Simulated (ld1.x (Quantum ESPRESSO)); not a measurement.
Building the ultrasoft potential for curium (LDA (PZ), fully relativistic).

Cm, ultrasoft, made with ld1.x (Quantum ESPRESSO) 7.5 (LDA (PZ), fully relativistic). Core [Xe] 4f14 5d10, reference 5f8 6s2 6p6 6d0 7s2 7p0. Waves: 6s (bound): rcut 1.75, rcutus 2.05 bohr; 7s (bound): rcut 1.75, rcutus 2.05 bohr; 6p (bound): rcut 2.25, rcutus 2.70 bohr; 7p (bound, empty): rcut 2.25, rcutus 2.70 bohr; 6d (bound, empty): rcut 2.75, rcutus 2.95 bohr; 6d channel at 2.95 Ry: rcut 2.75, rcutus 2.95 bohr; 5f (bound): rcut 1.40, rcutus 1.80 bohr; 5f channel at 0.55 Ry: rcut 1.40, rcutus 1.80 bohr. Local part: all-electron potential smoothed inside 1.80 bohr (lloc = -2). Core correction: Bessel-smoothed model core inside 1.55 bohr. Augmentation charge: built from norm-conserving waves at rcut, not smoothed further.

Open shells are filled in proportion to 2j + 1 (rel_dist='average').

All-electron outer shells of the reference configuration (LDA (PZ), scalar-relativistic, ld1.x):

```tsv
shell	level (eV)	outermost node (bohr)	outermost maximum (bohr)
5p	-242.52	0.38	0.65
5d	-116.32	0.40	0.73
6s	-52.89	0.72	1.23
6p	-23.49	0.82	1.49
7s	-4.11	1.62	3.36
5f	-3.22	0.40	0.93
6d	-1.22	0.99	2.46
7p	-0.98	2.11	5.07
```

(1) Is the overlap operator S = 1 + Σ q|β⟩⟨β| positive definite (Bessel basis up to 400 Ry)?

(2) Tests: 5f7 6s2 6p6 6d1 7s2 7p0; 5f7 6s2 6p6 6d1 7s1 7p0; 5f7 6s2 6p6 6d1 7s0 7p0; 5f7 6s2 6p6 6d2 7s1 7p0; 5f7 6s2 6p6 6d0 7s2 7p0; 5f8 6s2 6p6 6d1 7s0 7p0; 5f7 6s2 6p5 6d1 7s2 7p0. Which has the largest error in its energy relative to the reference configuration, and how large is it?

Results:

(1) No: its lowest eigenvalue is -0.044, in the p1/2 channel, so the generalised eigenproblem breaks down once the basis is large enough.

(2) 5f7 6s2 6p5 6d1 7s2 7p0, with -2244 meV (all-electron minus pseudo) on +35.18 eV.

A Bessel basis up to 400 Ry misses an occupied level by 0.35 Ry, so cutoffs and ghosts were not judged. Its overlap operator is not positive definite in a basis up to 400 Ry (lowest eigenvalue p1/2 -0.04), so the file is unfit for use: the generalised eigenproblem breaks down once the basis is large enough, and its test numbers describe a broken file. The potential misses its own reference levels by up to 1.3 eV, so it is not fit for use.

Run time: the calculation behind this took 5.1 s of wall time on one thread (processor not recorded).
